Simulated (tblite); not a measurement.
Species: C₄H₉B₂O (doublet state).
SMILES with atom numbers: `[BH2:1][B:2][O:3][CH2:4][C:5](=[CH2:6])[CH3:7]` (hydrogens: H8, H9 on B1; H10, H11 on C4; H12, H13 on C6; H14, H15, H16 on C7)
Bond orders are those of one Lewis drawing.

Computed with GFN2-xTB (tblite), gas phase: L-BFGS steps from a force-field or distance-geometry start until the largest atomic force falls under 0.01 eV/Å.

Step 12: E = -533.6835 eV
```
atom  x, y, z in Å  |  force x, y, z in eV/Å
B1      3.7240   -0.0992    0.5311    0.045  -0.067   0.055
B2      2.3033    0.2519    0.0519   -0.341  -0.070   0.133
O3      1.0146    0.3276    0.0209    0.244  -0.043  -0.072
C4     -0.0553   -0.4053   -0.5648    0.077  -0.065   0.033
C5     -1.3438   -0.1086    0.1565    0.052  -0.035   0.092
C6     -2.0297   -1.0700    0.7596    0.016   0.067  -0.045
C7     -1.7764    1.3303    0.1860   -0.058  -0.045  -0.025
H8      3.7341   -1.1924    1.0229    0.077   0.262   0.008
H9      4.7485    0.4927    0.5615   -0.209  -0.123  -0.164
H10     0.1888   -1.4673   -0.4768   -0.040  -0.134  -0.015
H11    -0.1641   -0.1799   -1.6364    0.131   0.234   0.082
H12    -2.9612   -0.8575    1.2567    0.017  -0.020   0.021
H13    -1.7005   -2.0964    0.7776   -0.018   0.064  -0.049
H14    -2.8404    1.3946   -0.0213   -0.094   0.063  -0.036
H15    -1.2361    1.9284   -0.5443    0.014  -0.053   0.033
H16    -1.6133    1.7599    1.1751    0.087  -0.037  -0.051
```

Step 13: E = -533.6939 eV
```
atom  x, y, z in Å  |  force x, y, z in eV/Å
B1      3.7246   -0.0945    0.5418   -0.149  -0.011  -0.083
B2      2.3001    0.2545    0.0671   -0.261  -0.099   0.117
O3      1.0128    0.3200    0.0204    0.222   0.011  -0.008
C4     -0.0584   -0.4068   -0.5658    0.130  -0.080   0.058
C5     -1.3449   -0.1086    0.1557    0.025  -0.034   0.072
C6     -2.0303   -1.0697    0.7574   -0.010   0.043  -0.001
C7     -1.7775    1.3283    0.1842   -0.059   0.017  -0.018
H8      3.7454   -1.1794    1.0239    0.047   0.047   0.117
H9      4.7481    0.4796    0.5476   -0.030   0.037  -0.151
H10     0.1832   -1.4695   -0.4838   -0.042  -0.150  -0.006
H11    -0.1643   -0.1753   -1.6331    0.111   0.245  -0.015
H12    -2.9595   -0.8611    1.2589   -0.011   0.002   0.021
H13    -1.7001   -2.0939    0.7762    0.003   0.004  -0.053
H14    -2.8413    1.4010   -0.0220   -0.084   0.032  -0.033
H15    -1.2356    1.9260   -0.5438    0.030  -0.036  -0.006
H16    -1.6100    1.7583    1.1715    0.078  -0.028  -0.013
```

Step 14: E = -533.7014 eV
```
atom  x, y, z in Å  |  force x, y, z in eV/Å
B1      3.7237   -0.0904    0.5477   -0.184   0.025  -0.133
B2      2.2954    0.2548    0.0856   -0.119  -0.100   0.070
O3      1.0125    0.3139    0.0192    0.074   0.029   0.048
C4     -0.0593   -0.4093   -0.5665    0.115  -0.062   0.044
C5     -1.3456   -0.1088    0.1557    0.014  -0.017   0.032
C6     -2.0313   -1.0692    0.7561   -0.023   0.006   0.031
C7     -1.7793    1.3273    0.1823   -0.036   0.044  -0.010
H8      3.7551   -1.1686    1.0273    0.026  -0.099   0.190
H9      4.7498    0.4703    0.5333    0.042   0.126  -0.154
H10     0.1771   -1.4744   -0.4903   -0.035  -0.119  -0.007
H11    -0.1635   -0.1679   -1.6314    0.100   0.220  -0.031
H12    -2.9588   -0.8648    1.2614   -0.028   0.022   0.017
H13    -1.6995   -2.0919    0.7741    0.015  -0.037  -0.050
H14    -2.8435    1.4073   -0.0230   -0.052   0.002  -0.022
H15    -1.2346    1.9237   -0.5438    0.033  -0.023  -0.037
H16    -1.6058    1.7568    1.1683    0.058  -0.018   0.013
```

Step 15: E = -533.7089 eV
```
atom  x, y, z in Å  |  force x, y, z in eV/Å
B1      3.7211   -0.0856    0.5514   -0.095   0.010  -0.118
B2      2.2887    0.2535    0.1082    0.057  -0.084   0.010
O3      1.0119    0.3079    0.0187   -0.127   0.027   0.103
C4     -0.0586   -0.4129   -0.5671    0.033  -0.021   0.007
C5     -1.3461   -0.1092    0.1562   -0.006  -0.004  -0.016
C6     -2.0328   -1.0688    0.7554   -0.014  -0.028   0.046
C7     -1.7818    1.3270    0.1801    0.009   0.043  -0.002
H8      3.7658   -1.1590    1.0350    0.006  -0.160   0.224
H9      4.7530    0.4631    0.5146    0.030   0.168  -0.162
H10     0.1696   -1.4821   -0.4978   -0.019  -0.042  -0.017
H11    -0.1611   -0.1560   -1.6301    0.092   0.158   0.000
H12    -2.9589   -0.8687    1.2646   -0.032   0.038   0.006
H13    -1.6986   -2.0904    0.7711    0.014  -0.059  -0.041
H14    -2.8469    1.4145   -0.0247    0.004  -0.028  -0.005
H15    -1.2328    1.9208   -0.5445    0.022  -0.012  -0.060
H16    -1.6000    1.7549    1.1651    0.027  -0.005   0.024
```

Task: Estimate the geometry and energy of step 16. (The exact step hangs on the optimiser's Hessian estimate; all steps are aligned on step 15, rigid shifts and turns removed.)

Result: E = -533.7149 eV, largest force 0.273 eV/Å
```
atom  x, y, z in Å  |  force x, y, z in eV/Å
B1      3.7185   -0.0826    0.5522    0.024  -0.053  -0.063
B2      2.2825    0.2505    0.1255    0.156  -0.064  -0.033
O3      1.0100    0.3038    0.0201   -0.229   0.017   0.148
C4     -0.0570   -0.4161   -0.5676   -0.068   0.022  -0.025
C5     -1.3463   -0.1098    0.1567   -0.033  -0.003  -0.052
C6     -2.0341   -1.0688    0.7557    0.002  -0.043   0.041
C7     -1.7837    1.3273    0.1783    0.052   0.018   0.003
H8      3.7740   -1.1539    1.0454   -0.005  -0.119   0.209
H9      4.7548    0.4608    0.4966   -0.024   0.163  -0.164
H10     0.1635   -1.4894   -0.5038   -0.003   0.041  -0.036
H11    -0.1567   -0.1428   -1.6285    0.081   0.084   0.039
H12    -2.9598   -0.8709    1.2672   -0.018   0.039  -0.007
H13    -1.6978   -2.0902    0.7677    0.002  -0.055  -0.027
H14    -2.8499    1.4195   -0.0262    0.060  -0.046   0.013
H15    -1.2310    1.9182   -0.5462    0.004  -0.006  -0.064
H16    -1.5948    1.7533    1.1630   -0.002   0.006   0.019
```

The energy changes by -0.0060 eV. The first-order estimate −F·Δx gives -0.0081 eV and the mean of the old and new forces, exact on a quadratic surface, -0.0060 eV. The step makes an angle of 64° with the force vector and moves no atom by more than 0.019 Å.

What follows is the cost of the whole relaxation. Time: 1.2 s of wall time. Hardware: one thread of an Arm Neoverse V1, no GPU, shared host.
